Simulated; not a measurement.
Input (CCSD(T)/def2-QZVPP):
A basis named .json is the Basis Set Exchange file of that set.

Input:
```yaml
crystal:
  periodic: [false, false, false]
  atoms:
    - {symbol: Ag, position_ang: [-0.00000000, -0.00000000, -0.34334467]}
    - {symbol: F, position_ang: [0.00000000, 0.00000000, 1.79302218]}
basis:
  gaussian:
    orbitals: def2-QZVPP.json
total_charge: -1
magnetization: {spin_polarized: true, initial_magnetization: 1}
correlation: {method: ccsd_t, electrons: outside_noble_gas}
```

Output:

```
Functional definition: HF
integrals: 0.52 GiB planned
966 factors; integrals over basis functions are off by at most 8.5e-4 eV
mean field: 0.43 GiB planned
mean field evaluation 1: about -6682.9703 eV, gradient 8.3e0 eV
mean field evaluation 2: about -6682.9761 eV, gradient 8.3e0 eV
mean field evaluation 4: about -6683.7646 eV, gradient 2.1e0 eV
mean field evaluation 8: about -6683.8717 eV, gradient 2.5e-1 eV
mean field evaluation 16: about -6680.5854 eV, gradient 2.8e0 eV
mean field evaluation 32: about -6683.8718 eV, gradient 6.1e-1 eV
mean field evaluation 64: about -6682.0539 eV, gradient 3.5e-3 eV
mean field evaluation 96: about -6680.0340 eV, gradient 3.3e-2 eV
mean field evaluation 128: about -6678.4313 eV, gradient 1.2e1 eV
mean field evaluation 160: about -6682.0536 eV, gradient 9.3e-2 eV
mean field evaluation 192: about -6682.1614 eV, gradient 8.4e0 eV
mean field evaluation 224: about -6677.9708 eV, gradient 2.1e1 eV
mean field evaluation 256: about -6678.9705 eV, gradient 4.3e-1 eV
mean field evaluation 288: about -6680.6719 eV, gradient 9.5e-4 eV
mean field -6683.87311616 eV, -245.6278065269 hartree, gradient 9.9e-7 eV, S^2 0.754445; 6 other end points of the search recorded, 0 dependent functions left out
determinant -6683.87311616 eV, -245.6278065269 hartree, with singles and doubles -6702.78168201 eV, -246.3226835052 hartree
determinant -6682.05393647 eV, -245.5609529063 hartree, with singles and doubles -6700.54260782 eV, -246.2403990464 hartree
determinant -6681.37568107 eV, -245.5360274803 hartree, with singles and doubles -6699.99107195 eV, -246.2201304770 hartree
determinant -6680.67193601 eV, -245.5101653261 hartree, with singles and doubles -6699.42552020 eV, -246.1993468335 hartree
5 core orbitals not correlated
reference -6683.87311616 eV, -245.6278065269 hartree; 10, 9 occupied and 130, 131 virtual orbitals, 966 factors
second order -19.84480290 eV of doubles, -0.00000000 eV of singles
coupled cluster: 1.28 GiB planned
cycle   1  -18.75153634 eV  change    -1.2e0 eV  update   3.0e-2
cycle   2  -18.79553582 eV  change   -4.4e-2 eV  update   1.0e-2
cycle   3  -18.79594697 eV  change   -4.1e-4 eV  update   7.5e-3
cycle   4  -18.79516368 eV  change    7.8e-4 eV  update   3.0e-3
cycle   5  -18.79789803 eV  change   -2.7e-3 eV  update   1.5e-3
cycle   6  -18.79895906 eV  change   -1.1e-3 eV  update   7.2e-4
cycle   7  -18.79893760 eV  change    2.1e-5 eV  update   4.1e-4
cycle   8  -18.79896168 eV  change   -2.4e-5 eV  update   2.4e-4
cycle   9  -18.79901786 eV  change   -5.6e-5 eV  update   1.2e-4
cycle  10  -18.79902783 eV  change   -1.0e-5 eV  update   5.1e-5
cycle  11  -18.79901135 eV  change    1.6e-5 eV  update   2.4e-5
cycle  12  -18.79902978 eV  change   -1.8e-5 eV  update   1.1e-5
perturbative correction -0.78313445 eV, -0.0287796603 hartree
Total energy: -6703.45528040 eV, -246.3474377894 hartree
```

The spin state was set by rule; other spins were not relaxed.
